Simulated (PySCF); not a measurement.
Two species compared at the same levels of theory.

First species: C8H5Cl.
Numbering: `[CH:1]#[C:2][C:3]1=[C:4]([Cl:5])[C:6]/1=[CH:7]/[CH:8]=[CH2:9]` (hydrogens: H10 on C1; H11 on C7; H12 on C8; H13, H14 on C9)

Second species: C5H7NSSi.
SMILES: `C=CC(=S)C[SiH2]C#N`

Levels: PBE0/def2-SVPD for dipole moment, HOMO energy, LUMO energy, HOMO–LUMO gap, static isotropic polarisability and electronic spatial extent ⟨r²⟩ about the centre of nuclear charge; TDDFT PBE0/def2-SVPD for lowest singlet excitation; TDA PBE0/def2-SVPD for lowest triplet excitation (Tamm–Dancoff); GFN2-xTB for rotational constant A and rotational constant C. Geometries: GFN2-xTB. Each structure is a single optimised conformer of the isolated species, non-relativistic unless stated. Electronic properties by PySCF.

Dipoles, sizes and rotational constants follow the conformer. The torsions of the flexible species, by atom-mapped SMILES:
- `[CH:1]#[C:2][C:3]1=[C:4]([Cl:5])[C:6]/1=[CH:7]/[CH:8]=[CH2:9]`: C6–C7–C8–C9 180°
- `[CH2:1]=[CH:2][C:3](=[S:4])[CH2:5][SiH2:6][C:7]#[N:8]`: C1–C2–C3–S4 -177°, C2–C3–C5–Si6 -89°, C3–C5–Si6–C7 63°

(1) Which of the two has the higher dipole moment, and by how much?

(2) Which has the higher rotational constant A?

(3) Which of the two has the higher rotational constant C, and by how much?

(4) Which of the two has the higher S1 energy, and by how much?

(5) Which has the higher HOMO energy?

(6) Which has the higher LUMO energy?

(7) Which of the two has the higher T1 energy, and by how much?

(8) Which of the two has the higher ⟨r²⟩, and by how much?

Answers

(1) The second: 2.90 D against 1.88 D, a difference of 1.02 D.

(2) The second: 1.957 GHz against 1.627 GHz, a difference of 0.330 GHz.

(3) The second: 0.798 GHz against 0.550 GHz, a difference of 0.248 GHz.

(4) The first: 3.02 eV against 2.16 eV, a difference of 0.86 eV.

(5) The first: -5.78 eV against -6.64 eV, a difference of 0.86 eV.

(6) The first: -2.04 eV against -2.90 eV, a difference of 0.86 eV.

(7) The first: 2.06 eV against 1.71 eV, a difference of 0.35 eV.

(8) The first: 1891 bohr² against 1463 bohr², a difference of 428 bohr².

On the first: 1 of the 6 computed singlets lies in the visible range (750 to 380 nm, 1.65 to 3.26 eV), with an oscillator strength of 0.092. A dipole of 1.88 D is allowed in Cs, and pure rotational transitions are dipole-allowed.

On the second: The dipole equals about 9.7 × 10⁻³⁰ C·m (1 D = 3.33564 × 10⁻³⁰ C·m). A dipole of 2.90 D is allowed in C1, and pure rotational transitions are dipole-allowed.

Cost: of two timed runs behind this (TDDFT PBE0/def2-SVPD; inputs of 14 to 15 atoms), the shorter took 60 s of wall time and the longer 69 s, on one thread of Arm Neoverse N1. The hosts were shared with other jobs, which can slow a run.
